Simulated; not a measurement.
Ta+, configuration [Xe] 4f14 5d2.5 6s1 5f0.5 (fractional occupations, a model configuration). Calculated with a radial shooting solver on a logarithmic mesh with Libxc functionals: scalar-relativistic Kohn-Sham, LDA (Slater exchange, Perdew-Wang correlation), spin-polarised, spherical densities, finite nucleus; open shells are filled with parallel spins first (spin-orbit coupling, left out, can overturn this in heavy ions); Fermi nuclear charge, rms radius 5.3507 fm.

Normalised radial functions P(r) = r R(r), r in bohr:

| r | 5p up | 5f up |
|---|---|---|
| 0.002251 | 0.0062 | 0.0000 |
| 0.003176 | 0.0109 | 0.0000 |
| 0.004444 | 0.0190 | 0.0000 |
| 0.006268 | 0.0329 | 0.0000 |
| 0.008771 | 0.0552 | 0.0000 |
| 0.01237 | 0.0905 | 0.0000 |
| 0.01731 | 0.1389 | 0.0000 |
| 0.02423 | 0.1961 | 0.0000 |
| 0.03417 | 0.2427 | 0.0001 |
| 0.04782 | 0.2332 | 0.0004 |
| 0.06746 | 0.1117 | 0.0011 |
| 0.09439 | -0.1207 | 0.0029 |
| 0.1321 | -0.3316 | 0.0065 |
| 0.1863 | -0.2628 | 0.0127 |
| 0.2607 | 0.1593 | 0.0201 |
| 0.3678 | 0.5193 | 0.0252 |
| 0.5146 | 0.2552 | 0.0236 |
| 0.7202 | -0.4775 | 0.0144 |
| 1.016 | -0.9904 | -0.0018 |
| 1.422 | -0.8893 | -0.0244 |
| 2.005 | -0.4608 | -0.0592 |
| 2.806 | -0.1402 | -0.1126 |
| 3.958 | -0.0205 | -0.1894 |
| 5.539 | -0.0012 | -0.2757 |
| 7.75 | 0.0000 | -0.3454 |
| 10.93 | 0.0000 | -0.3090 |
| 15.3 | 0.0000 | -0.1513 |
| 21.58 | 0.0000 | -0.0302 |
| 30.2 | 0.0000 | -0.0021 |

5p up: eigenvalue -51.028 eV, 3 radial nodes at r = 0.0804, 0.234, 0.584 bohr, <r> = 1.29 bohr, 90 % of the charge inside 1.90 bohr. 5f up: eigenvalue -2.135 eV, 1 radial node at r = 0.983 bohr, <r> = 9.29 bohr, 90 % of the charge inside 13.7 bohr.

Run time: the run behind this needed 0.44 s of wall time on one thread (processor not recorded).
